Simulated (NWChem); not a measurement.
```csv
,SMILES,formula,geometry optimised at
A,N#P,PN,PBE0/def2-SVP
B,CC(F)F,C2H4F2,PBE0/def2-SVP
C,ClC=C(Cl)Cl,C2HCl3,PBE0/def2-SVP
D,c1ncncn1,C3H3N3,PBE0/def2-SVP
```

Q: Rank by dipole moment, lowest first, as NWChem gives it at B3LYP/def2-TZVP.

A: D (0.00 D), C (0.82 D), B (2.14 D), A (2.88 D)
